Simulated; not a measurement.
Here is a job for the program, on the radical (SiH3)2P with one Si–H bond stretched to 1.4 times its length.
Input:
```yaml
crystal:
  periodic: [false, false, false]
  atoms:
    - {symbol: Si, position_ang: [1.71541692, -0.01310683, 0.40450283]}
    - {symbol: P, position_ang: [-0.01034639, -0.32610242, -0.96447502]}
    - {symbol: Si, position_ang: [-1.70736053, 0.26703194, 0.34650181]}
    - {symbol: H, position_ang: [2.91452090, -0.38409680, -0.34256259]}
    - {symbol: H, position_ang: [1.83636537, 1.94826616, 0.99183264]}
    - {symbol: H, position_ang: [1.59402767, -0.84922416, 1.60130428]}
    - {symbol: H, position_ang: [-1.77653845, -0.59139479, 1.53162904]}
    - {symbol: H, position_ang: [-2.92301416, 0.11640227, -0.44916623]}
    - {symbol: H, position_ang: [-1.56839826, 1.65702426, 0.78783170]}
basis:
  gaussian:
    orbitals: 6-31G
correlation: {method: sc_nevpt2, electrons: all, active_space: {window: {electrons: 3, orbitals: 3}}}
magnetization: {spin_polarized: false, initial_magnetization: 1}
```

Question: Estimate the total energy that SC-NEVPT2/6-31G, CASSCF(3,3) returns for this input.

Answer: -922.018769 Ha

Question: Predict the number of basis functions from SC-NEVPT2/6-31G, CASSCF(3,3).

Answer: 51
